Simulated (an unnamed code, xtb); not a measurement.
# CH4BClSi: which of two isomers lies lower

We compare X, `[SiH2]=CBCl`, a singlet, with Y, `B=C[SiH2]Cl`, a singlet. Both are isolated molecules in the gas phase, relaxed with B3LYP/6-31G*; the shapes shown needn't be the lowest conformers.

X (Å):

```xyz
8

C     0.1445   -1.2290   -0.0123
B     1.6208   -0.9117   -0.1651
Cl    2.2150    0.5659   -0.9855
Si   -1.1792   -0.2697   -0.5668
H    -1.0377    1.0149   -1.2799
H    -2.5885   -0.6781   -0.3601
H    -0.1110   -2.1568    0.5016
H     2.4798   -1.6265    0.2517
```

Y (Å):

```xyz
8

C     1.2019    0.6388    0.2354
B     0.6935    1.8985    0.4602
Cl   -0.2896   -1.3947   -1.8673
Si   -0.1705   -0.5810    0.0585
H     2.2314    0.3008    0.1690
H     0.1581    2.9268    0.6470
H    -1.4675    0.0918    0.3237
H    -0.0091   -1.7410    0.9678
```

Estimate E(Y) − E(X) at the level CCSD(T)/def2-TZVP.

Calculated at CCSD(T)/def2-TZVP: E(Y) − E(X) = −0.124 eV, so structure Y lies lower.

How the difference moves with the method:

```tsv
level	geometry	E(Y) − E(X) (eV)	departure from the last row (eV)	job, with rough time for the two
GFN2-xTB	GFN2-xTB	+0.200	+0.324	optimisation
HF/STO-3G	GFN2-xTB	−0.369	−0.245	single point, 0.78 s
r2SCAN-D4/def2-SVP	GFN2-xTB	+0.085	+0.209	single point, 4.6 s
B3LYP/6-31G*	B3LYP/6-31G*	+0.027	+0.151	optimisation, 72 s
HF/def2-TZVP	B3LYP/6-31G*	−0.325	−0.201	part of the CCSD(T) run
MP2/def2-TZVP	B3LYP/6-31G*	−0.123	+0.001	part of the CCSD(T) run
CCSD(T)/def2-TZVP	B3LYP/6-31G*	−0.124		single point, 71 s
```

As drawn, Y has 1 C=B, 1 C–Si, 1 Cl–Si in place of 1 C=Si, 1 C–B, 1 B–Cl.

GFN2-xTB, r2SCAN-D4/def2-SVP, B3LYP/6-31G* put the two in the other order. The largest departure from CCSD(T)/def2-TZVP is that of GFN2-xTB, 0.324 eV.

With harmonic frequencies from B3LYP/6-31G* (ideal gas, rigid rotor, one conformer each, 298.15 K, 1 atm): the zero-point term adds −0.017 eV; ΔH is −0.135 and ΔG −0.144 eV.

The correlated steps freeze 12 core orbitals. Mirror images aren't counted in ΔG. Codes used: unnamed code, xtb 6.7.1; the last row on 2 threads of Intel(R) Xeon(R) Processor @ 2.50GHz (Skylake/Cascade Lake) on a shared host.
